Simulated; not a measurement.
Values are calculated unless marked as measured or tabulated.
Correlation energies from several functionals, in hartree. Species: Og [Rn] 5f14 6d10 7s2 7p6; He+ 1s1; Tb4+ [Xe] 4f7; Cu [Ar] 3d10 4s1; Ca2+ [Ar]. Level of theory: non-relativistic Kohn-Sham, PBE, spin-polarised, spherical densities, point nucleus (a radial shooting solver on a logarithmic mesh with Libxc functionals). Every spin shell is full or empty, so the densities are truly spherical. Functionals are evaluated on that one density, not self-consistently.

| functional | Og | He+ | Tb4+ | Cu | Ca2+ |
|---|---|---|---|---|---|
| PW92 | -12.886 | -0.029360 | -6.2281 | -2.5436 | -1.5128 |
| VWN5 | -12.934 | -0.029302 | -6.2547 | -2.5558 | -1.5199 |
| Wigner | -6.4050 | 0 | -3.2331 | -1.5138 | -0.94684 |
| Chachiyo | -12.761 | -0.029135 | -6.1462 | -2.5035 | -1.4869 |
| PBE | -7.8584 | -0.0060735 | -3.5459 | -1.3411 | -0.74050 |
| LYP | -6.5808 | 0 | -3.2438 | -1.3692 | -0.78864 |
| P86 | -8.7845 | 0.0024122 | -4.0029 | -1.5246 | -0.84273 |
| PW91 | -8.3903 | -0.0072057 | -3.8258 | -1.4562 | -0.81191 |
| AM05 | -12.236 | -0.025644 | -5.8395 | -2.3404 | -1.3773 |
| OP (B88) | -6.4979 | 0 | -3.1736 | -1.3182 | -0.76809 |
| revTPSS | -7.9072 | 0 | -3.5800 | -1.3666 | -0.76067 |
| B95 | -9.8547 | 0 | -4.4081 | -1.5987 | -0.87940 |
| Tao-Mo | -7.7220 | 0 | -3.4516 | -1.2775 | -0.68637 |

Run times: 5 timed runs behind this took 0.05 to 0.34 s of wall time each (median 0.17 s), on one thread (processor not recorded).
